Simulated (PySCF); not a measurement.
Results of a calculation; reference values are marked as such.
# GeH3O3

The system: GeH3O3, a small molecule (built as: Ge site whose three back bonds go to OH, OH, OH); neutral, doublet. The structure, one conformer, was relaxed in the gas phase by PBE0-D3(BJ)/def2-SVP. No frequency run checks that it is a minimum.

SMILES: [OH][Ge]([OH])[OH]

Coordinates in Å:
```
Ge1     0.224   -0.078   -0.571
O2     -1.294    0.849   -0.511
O3      1.335    0.768    0.539
O4     -0.141   -1.681    0.118
H5     -1.136    1.786   -0.344
H6      2.110    0.239    0.766
H7     -1.067   -1.918   -0.020
```

EPR values by unrestricted B3LYP, IGLO-III on O, def2-TZVP-core on Ge, pcH-1 on H (-core: s and p functions uncontracted, three tight s functions added).

Task: Predict g and the largest hyperfine couplings. Where does the spin sit?

Result: g = 1.9975, 1.9983, 2.0023. The spin sits on Ge1 (68 %, bonded to 3 O) by Mulliken populations.
| atom | isotope | isotropic (MHz) | dipolar, principal values (MHz) |
| --- | --- | --- | --- |
| Ge1 | 73Ge | -458.1 | -40.5, 20.0, 20.5 |
| O4 | 17O | -57.0 | -46.5, 23.1, 23.4 |
| O3 | 17O | -40.9 | -49.2, 24.2, 25.0 |
| O2 | 17O | -47.7 | -41.7, 20.6, 21.1 |
| H6 | 1H | -10.8 | -13.1, -3.8, 16.9 |
| H7 | 1H | -5.0 | -12.2, -3.2, 15.4 |

Task: How do the isotropic couplings move with BHandHLYP?

Result: Ge1 -458.1 to -483.3 MHz, O4 -57.0 to -61.6 MHz, O3 -40.9 to -45.8 MHz, O2 -47.7 to -52.3 MHz.

Hyperfine couplings lack scalar relativity, which matters from Cu on.

Time and hardware: two timed runs behind this (inputs of 7 atoms) took 1.8 min of wall time each, on one thread of Arm Neoverse N1. The hosts were shared with other jobs.
